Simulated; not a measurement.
Reactions of `[SiH3]N=CS`.

Gas-phase electronic energies from the program, PBE0-D4/def2-TZVP geometries. CBS: MP2 limit from def2 TZ/QZ plus the TZ coupled-cluster correction, frozen cores. This one scheme is used for every species. Double bonds are as drawn, so ΔE can hold a change between cis and trans. For As, Br, Ga outer-core shells are correlated without core-valence functions, which leaves a few kJ/mol of doubt a bond. Scalar relativity is left out up to krypton. Each species was taken in one conformer, which may not be the lowest.

(1) Order these by ΔE at CCSD(T)/CBS, lowest first. (Estimate.)
A. `[SiH3]/N=C\S` + `[OH][AlH2]` → `[AlH2][O]/C=N\[SiH3]` + H₂S
B. `[SiH3]/N=C\S` + `F[SiH2][SiH2]Cl` → `F[SiH]([SiH3])[SiH2]Cl` + `N=CS`
C. `[SiH3]/N=C\S` + `O[AsH2]` → `O[AsH][SiH3]` + `N=CS`
D. `[SiH3]/N=C\S` + `C[O][Al]([OH])[OH]` → `C[O][Al]([OH])[O][SiH3]` + `N=CS`
E. `[SiH3]/N=C\S` + NH₃ → `N/C=N/[SiH3]` + H₂S
F. `[SiH3]/N=C\S` + `[OH][GaH][Br]` → `[SiH3][O][GaH][Br]` + `N=CS`
G. `[SiH3]/N=C\S` + `NC(O)O` → `NC(O)O[SiH3]` + `N=CS`

Largest T1 diagnostic: 0.015, for `[SiH3]/N=C\S`.

## Answers

(1) D (-0.73 eV), F (-0.64 eV), G (-0.47 eV), E (-0.31 eV), A (-0.03 eV), C (+0.15 eV), B (+0.38 eV).

Wall-clock times of runs on species here: PBE0-D4/def2-TZVP vibrational analysis (12 runs), 2.9 s to 2.5 min each. They ran on 2 to 4 threads of various AMD EPYC, Arm Neoverse and Intel Xeon processors (where recorded), plus one NVIDIA H100 GPU for one of the runs. Some shared hosts and GPUs; development build.
